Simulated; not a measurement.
# A barrier at the coupled-cluster level

Start structure (CH₇FOSi, singlet), relaxed at PBE0-D4/def2-TZVP:

| atom | x (Å) | y (Å) | z (Å) |
| --- | --- | --- | --- |
| Si1 | -1.2670 | 0.3222 | 0.8646 |
| F2 | -0.4432 | 1.6927 | 0.8511 |
| O3 | -0.8221 | -0.6391 | -0.3633 |
| C4 | 0.4102 | -1.3223 | -0.4617 |
| H5 | -2.6913 | 0.6451 | 0.6620 |
| H6 | -0.9662 | -0.3189 | 2.1680 |
| H7 | 1.5081 | 2.0983 | -0.8686 |
| H8 | 2.0676 | 2.0549 | -1.3616 |
| H9 | 0.2737 | -2.1811 | -1.1202 |
| H10 | 0.7521 | -1.6820 | 0.5155 |
| H11 | 1.1780 | -0.6697 | -0.8856 |

The step: CH₅FOSi ([CH3][O][SiH2][F]) + H₂ → CH₆OSi ([CH3][O][SiH3]) + HF; bonds formed: Si1–H8, F2–H7; bonds broken: Si1–F2, H7–H8. Program: an electronic-structure code. Basis: def2-TZVPP and def2-QZVPP. Cores are frozen in the correlated methods. Extrapolation: Hartree–Fock as exp(−7.88 √X), correlation as X^−2.97. Energies below are by CCSD(T) at an estimated basis limit (MP2 extrapolated from triple and quadruple zeta, plus CCSD(T) − MP2 in triple zeta).

**Question.** What are the electronic barrier and the energy of the step, from the start structure to the end structure? (To be estimated.)

**Answer.** The calculation gives: Barrier 61.49 kcal/mol; step energy 30.73 kcal/mol (uphill); reverse barrier, their difference, 30.76 kcal/mol. Barrier and step energy count from the start structure, the reverse barrier from the end structure.

The saddle point: One imaginary mode of 1039i cm⁻¹.
```json
{"pair": "Si1–H8", "start (Å)": "4.37", "saddle (Å)": "1.70", "end (Å)": "1.50"}
{"pair": "F2–H7", "start (Å)": "2.63", "saddle (Å)": "1.19", "end (Å)": "0.93"}
{"pair": "Si1–F2", "start (Å)": "1.60", "saddle (Å)": "1.99", "end (Å)": "3.61"}
{"pair": "H7–H8", "start (Å)": "0.75", "saddle (Å)": "0.98", "end (Å)": "1.67"}
```

Zero-point energy (harmonic, PBE0-D4): ZPE is 46.67 kcal/mol at the start and 48.34 kcal/mol at the saddle, so the barrier goes from 61.49 to 63.16 kcal/mol.

No T1 diagnostic of these runs exceeds 0.013.

Labels in which every atom is bracketed show which atoms are joined, not bond orders.

For scale, one of the runs: CCSD(T)/def2-TZVPP, 233 basis functions, launched by `dft run in.yaml --threads 4 --pin off --events-out ev --progress --plain --max-ram 9574MiB`. Time: 92 s of wall clock on 4 CPU threads of an Arm Neoverse V1; the host was shared. Peak host memory: 4.2 GiB.
